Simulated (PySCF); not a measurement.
Cl₂Ga₂H₄, neutral, multiplicity 1. Atoms are numbered in the order given.

```xyz
8

Ga     0.0000    -1.7055     0.0029
Ga     0.0000     1.7055     0.0029
Cl     1.6901     0.0000    -0.0061
H      0.0000    -2.3221    -1.4249
H      0.0000    -2.3062     1.4376
Cl    -1.6901     0.0000    -0.0061
H      0.0000     2.3221    -1.4249
H      0.0000     2.3062     1.4376
```
Charge 0, spin multiplicity 1.

Geometry optimised at B3LYP-D3(BJ)/def2-SVP. The isomer is the one that the SMILES or the coordinates give; other isomers of the formula were not compared.

The numbers are results of HF/pcSseg-1 run with PySCF, not measurements.

GIAO shieldings, no solvent; atoms alike by connectivity are averaged. δ = σ(ref) − σ: ³⁵Cl against HCl (σ = 958.2 ppm); ¹H against TMS (σ = 31.99 ppm), references at their B3LYP-D3(BJ)/def2-TZVP geometries, non-relativistic (without spin–orbit terms, shifts of atoms bonded to Cl or Br come out too high).

Task: Estimate the chemical shifts. (The exact figures need the calculation; the answer reports its results.)

Result: 
| nucleus | atoms | count | δ (ppm) |
|---|---|---|---|
| ³⁵Cl | Cl3, Cl6 | 2 | -63.7 |
| ¹H | H4, H5, H7, H8 | 4 | 5.00 |
